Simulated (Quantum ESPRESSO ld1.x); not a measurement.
All-electron atom: Ag in [Kr] 4d9.75 5s1.25 (fractional occupations, a model configuration).

Calculated with ld1.x of Quantum ESPRESSO 7.5: scalar-relativistic Kohn-Sham, PBE, spin-unpolarised, spherical densities, point nucleus.

Energy parts (hartree):
part                      energy
total                  -5316.006
kinetic                 5522.825
electron-nucleus      -12848.338
Hartree                 2158.536
exchange-correlation    -149.029

Orbitals (lengths in bohr, moments of r in powers of bohr; r(90%) holds 90 % of the orbital's charge):
orbital,occ.,eigenvalue (hartree),r(90%)
1s,2,-930.914,0.0558
2s,2,-137.097,0.208
2p,6,-122.974,0.192
3s,2,-25.1652,0.543
3p,6,-20.5266,0.553
3d,10,-13.2130,0.547
4s,2,-3.52981,1.32
4p,6,-2.18768,1.48
4d,9.75,-0.30256,2.27
5s,1.25,-0.17238,4.77
5p,0,-0.03151,8.28
6s,0,-0.00090,34.4

The highest occupied level is 5s at -4.691 eV. Summed over all electrons, <r^2> = 49.42 bohr^2, which gives a Langevin (diamagnetic) susceptibility term of -39.1 x 10^-6 cm^3/mol.

Run time: the calculation behind this took 0.85 s (wall time) on one thread of Intel Xeon at 2.6 GHz. The host was shared with other jobs, which can slow a run.
